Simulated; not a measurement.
Program: an electronic-structure code.

Input:

```yaml
accuracy: low
crystal:
  lattice:
    - [6.82, 0.0, 0.0]
    - [-3.41, 5.906293, 0.0]
    - [0.0, 0.0, 14.9]
  atoms:
    - { symbol: Ti, position: [-0.00248579, 0.00417558, 0.15972186] }
    - { symbol: S, position: [0.27970272, 0.06203964, 0.30289881] }
    - { symbol: S, position: [0.18462388, 0.34306431, 0.06313694] }
    - { symbol: Ti, position: [0.05311319, 0.51568944, 0.16233448] }
    - { symbol: S, position: [0.36103703, 0.66953999, 0.25546142] }
    - { symbol: S, position: [0.20138603, 0.86050939, 0.07541319] }
    - { symbol: Ti, position: [0.50949035, 0.03910317, 0.18064877] }
    - { symbol: S, position: [0.86724315, 0.18731001, 0.261889] }
    - { symbol: S, position: [0.69568498, 0.33875908, 0.06169221] }
    - { symbol: Ti, position: [0.54735873, 0.50989618, 0.15075183] }
    - { symbol: S, position: [0.84502127, 0.66733965, 0.25862284] }
    - { symbol: S, position: [0.69248459, 0.8647067, 0.06854361] }
    - { symbol: "N", position: [0.41528356, 0.25989016, 0.23109984] }
basis:
  ecutwfc: 420.0
kpoints:
  mp_grid: { grid: [2, 2, 1] }
hamiltonian:
  xc: pbe
scf:
  occupations: { method: fermi_dirac, width: 0.05 }
  lower_state_search: "off"
  max_iter: 86
md:
  timestep: 1
  n_steps: 25
  ensemble: nvt_langevin
  temperature: 1800.0
  initial_velocities: maxwell_boltzmann
  seed: 178487
  friction: 0.05
  dt: 0.5
```

Command:

```bash
$ dft run input.yaml --threads 1 --pin off --max-ram 3072MiB --backend cpu --events-out ev --progress --plain --runs-dir out
```

Question: Does this input run?

Answer: The program refused the input.

```
Error: YAML parse error: error: line 39 column 3: unknown field `dt`, expected one of timestep, n_steps, ensemble, temperature, temperature_schedule, friction, pressure, stress_2d, fix_cell, beads, quantum_up_to, nose_hoover, initial_velocities, initial_site_velocities, seed, constraints, density_extrapolation, masses
  --> <input>:39:3
   |
37 |   seed: 178487
38 |   friction: 0.05
39 |   dt: 0.5
   |   ^ unknown field `dt`, expected one of timestep, n_steps, ensemble, temperature, temperature_schedule, friction, pressure, stress_2d, fix_cell, beads, quantum_up_to, nose_hoover, initial_velocities, initial_site_velocities, seed, constraints, density_extrapolation, masses
40 | checkpoint: { write: ck, compress: false, write_wavefunctions: fals…
```

Time and hardware: the PBE dynamics run behind this (13 atoms in its input) lasted 0.01 s of wall time on one thread of Arm Neoverse V2. The host was shared with other jobs. The program was a development build.
